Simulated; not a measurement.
Reaction (formal exchange of groups at a B–B bond): `CBBN` + stibine → `N[BH][SbH2]` + `BC`

Gas-phase electronic energies from the program, PBE0-D4/def2-TZVP geometries. CBS: MP2 limit from def2 TZ/QZ plus the TZ coupled-cluster correction, frozen cores. This one scheme is used for every species. Functionals use def2-TZVPP. Elements past krypton have def2 core potentials. For Sb outer-core shells are correlated without core-valence functions, which leaves a few kJ/mol of doubt a bond. Each species was taken in one conformer, which may not be the lowest.

Question: Is it downhill or uphill in electronic energy at CCSD(T)/CBS, and by how much? (Best estimate.)

Answer: Computed: Downhill: ΔE = -0.35 eV.

Question: What do these levels give: r2SCAN-D4, B97M-V, PBE0-D4, CAM-B3LYP-D4, ωB97X-V, PBE, r2SCAN, r2SCANh, RPA@PBE/def2-TZVPP, MP2/def2-SVP, SCS-MP2/def2-TZVPP, SCS-MP2/def2-QZVPP? (An estimate is asked.)

Answer: Computed: r2SCAN-D4 -0.26, B97M-V -0.12, PBE0-D4 -0.26, CAM-B3LYP-D4 -0.24, ωB97X-V -0.26, PBE -0.22, r2SCAN -0.26, r2SCANh -0.27, RPA@PBE/def2-TZVPP -0.31, MP2/def2-SVP -0.34, SCS-MP2/def2-TZVPP -0.37, SCS-MP2/def2-QZVPP -0.39 eV.

Largest T1 diagnostic among the species: 0.014.

At CCSD(T), def2-SVP lies +0.08 eV from the extrapolated value and def2-TZVPP +0.04 eV. Leaving LDA and LC-ωPBE aside and taking each functional with its dispersion term where it has one, the values, not all of them listed here, spread over 0.20 eV, from PBE-QIDH to B97M-V.

Wall-clock times of runs on species here (4 to 11 atoms): PBE0-D4/def2-TZVPP single point (4 runs), 0.35 to 2.9 s each; r2SCAN-D4/def2-TZVPP single point (4 runs), 0.75 to 5.5 s each; B97M-V/def2-TZVPP single point (4 runs), 3.1 to 75 s each; PBE0-D4/def2-TZVP vibrational analysis (4 runs), 3.5 s to 2.1 min each. They ran on 2 threads of Arm Neoverse V2 (where recorded). Some hosts were shared, so the times are rough. The program was a development build.
